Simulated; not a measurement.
Born–Oppenheimer molecular dynamics of BCl₂FH (5 atoms, charge 0, multiplicity 2). It starts at the highest image of a converged band. Of that band: Neighbouring images differ by up to 2.5 eV, so the band resolves the path poorly. A vibrational analysis at the climbing image gives 2 clearly imaginary modes (1395i, 583i cm⁻¹): a point of higher order. A lower path may pass nearby, or the ends, which weren't checked, may share the extra mode.

The calculation used UKS PBE0/def2-SVP.

```json
{
  "ensemble": "NVE (velocity Verlet)",
  "time step": "0.5 fs",
  "steps asked": "200",
  "starting velocities drawn for": "300 K",
  "seed": "3005"
}
```

First frame:

```xyz
5
Properties=species:S:1:pos:R:3
B 0.000 0.000 -0.107
F 0.000 0.000 1.672
Cl 1.522 0.000 -0.928
Cl -1.522 0.000 -0.928
H 0.000 0.000 2.792
```

(1) What does the run give?

(2) What happens to the structure?

(3) How do temperature and energy run in time?

Results:

(1) All steps were run.

```yaml
steps_done: 200
time_covered: 100 fs
mean_temperature_over_the_second_half: 4534 K
spread_of_the_potential_energy_over_the_second_half: 89.9 meV per atom
mean_potential_energy_of_the_second_half_above_the_start: -328.5 meV per atom
```

The conserved energy stayed within 1.3 meV per atom of its start (net change 0.16 meV per atom), so the integration is sound. The kinetic energy rose, since the run started high on the potential surface and went downhill. It ends in pieces (BCl2F + H), so much of that is their flight and rotation, not heat. A run of 0.1 ps of so small a system gives no equilibrium averages.

(2) Between its relaxed ends the band would form F2–H5 and break B1–F2. These pairs go: F2–H5 1.12 → 13.87 Å, B1–F2 1.78 → 1.12 Å. In the last frame they stand as before the step (other bonds may differ from the relaxed reactants and products). It ends as BCl2F + H. Pairs count as bonded within 1.25 times the sum of covalent radii (0.12 Å more for H–H). Another seed would give other details.

(3) 
```json
{"time (fs)": "0", "T (K)": "300", "potential energy less start (eV)": "0.000", "conserved less start (meV/atom)": "0.00"}
{"time (fs)": "3", "T (K)": "371", "potential energy less start (eV)": "-0.027", "conserved less start (meV/atom)": "0.03"}
{"time (fs)": "6", "T (K)": "866", "potential energy less start (eV)": "-0.219", "conserved less start (meV/atom)": "0.16"}
{"time (fs)": "9", "T (K)": "2595", "potential energy less start (eV)": "-0.890", "conserved less start (meV/atom)": "0.01"}
{"time (fs)": "12", "T (K)": "5047", "potential energy less start (eV)": "-1.842", "conserved less start (meV/atom)": "-0.24"}
{"time (fs)": "15", "T (K)": "6447", "potential energy less start (eV)": "-2.387", "conserved less start (meV/atom)": "-0.72"}
{"time (fs)": "18", "T (K)": "4647", "potential energy less start (eV)": "-1.686", "conserved less start (meV/atom)": "-0.12"}
{"time (fs)": "21", "T (K)": "4812", "potential energy less start (eV)": "-1.750", "conserved less start (meV/atom)": "-0.03"}
{"time (fs)": "24", "T (K)": "7076", "potential energy less start (eV)": "-2.632", "conserved less start (meV/atom)": "-0.89"}
{"time (fs)": "27", "T (K)": "5490", "potential energy less start (eV)": "-2.013", "conserved less start (meV/atom)": "-0.18"}
{"time (fs)": "30", "T (K)": "3373", "potential energy less start (eV)": "-1.191", "conserved less start (meV/atom)": "0.12"}
{"time (fs)": "33", "T (K)": "2982", "potential energy less start (eV)": "-1.039", "conserved less start (meV/atom)": "0.15"}
{"time (fs)": "36", "T (K)": "4570", "potential energy less start (eV)": "-1.656", "conserved less start (meV/atom)": "-0.05"}
{"time (fs)": "39", "T (K)": "6542", "potential energy less start (eV)": "-2.424", "conserved less start (meV/atom)": "-0.72"}
{"time (fs)": "42", "T (K)": "5163", "potential energy less start (eV)": "-1.888", "conserved less start (meV/atom)": "-0.49"}
{"time (fs)": "45", "T (K)": "4161", "potential energy less start (eV)": "-1.496", "conserved less start (meV/atom)": "0.28"}
{"time (fs)": "48", "T (K)": "6578", "potential energy less start (eV)": "-2.439", "conserved less start (meV/atom)": "-0.84"}
{"time (fs)": "51", "T (K)": "5703", "potential energy less start (eV)": "-2.096", "conserved less start (meV/atom)": "-0.19"}
{"time (fs)": "54", "T (K)": "3916", "potential energy less start (eV)": "-1.402", "conserved less start (meV/atom)": "0.04"}
{"time (fs)": "57", "T (K)": "2872", "potential energy less start (eV)": "-0.997", "conserved less start (meV/atom)": "0.07"}
{"time (fs)": "60", "T (K)": "2844", "potential energy less start (eV)": "-0.986", "conserved less start (meV/atom)": "0.05"}
{"time (fs)": "63", "T (K)": "3739", "potential energy less start (eV)": "-1.333", "conserved less start (meV/atom)": "0.00"}
{"time (fs)": "66", "T (K)": "5086", "potential energy less start (eV)": "-1.857", "conserved less start (meV/atom)": "-0.24"}
{"time (fs)": "69", "T (K)": "5253", "potential energy less start (eV)": "-1.924", "conserved less start (meV/atom)": "-0.69"}
{"time (fs)": "72", "T (K)": "3161", "potential energy less start (eV)": "-1.107", "conserved less start (meV/atom)": "0.43"}
{"time (fs)": "75", "T (K)": "4726", "potential energy less start (eV)": "-1.718", "conserved less start (meV/atom)": "-0.41"}
{"time (fs)": "78", "T (K)": "6469", "potential energy less start (eV)": "-2.395", "conserved less start (meV/atom)": "-0.54"}
{"time (fs)": "81", "T (K)": "5629", "potential energy less start (eV)": "-2.067", "conserved less start (meV/atom)": "-0.14"}
{"time (fs)": "84", "T (K)": "4370", "potential energy less start (eV)": "-1.578", "conserved less start (meV/atom)": "-0.02"}
{"time (fs)": "87", "T (K)": "3719", "potential energy less start (eV)": "-1.326", "conserved less start (meV/atom)": "0.05"}
{"time (fs)": "90", "T (K)": "4309", "potential energy less start (eV)": "-1.554", "conserved less start (meV/atom)": "0.10"}
{"time (fs)": "93", "T (K)": "6181", "potential energy less start (eV)": "-2.283", "conserved less start (meV/atom)": "-0.43"}
{"time (fs)": "96", "T (K)": "5918", "potential energy less start (eV)": "-2.185", "conserved less start (meV/atom)": "-1.19"}
{"time (fs)": "99", "T (K)": "3055", "potential energy less start (eV)": "-1.063", "conserved less start (meV/atom)": "0.99"}
```

Time of the run: 5.7 min on 2 threads of Arm Neoverse V1, with other jobs on the host, peak memory 0.17 GiB.
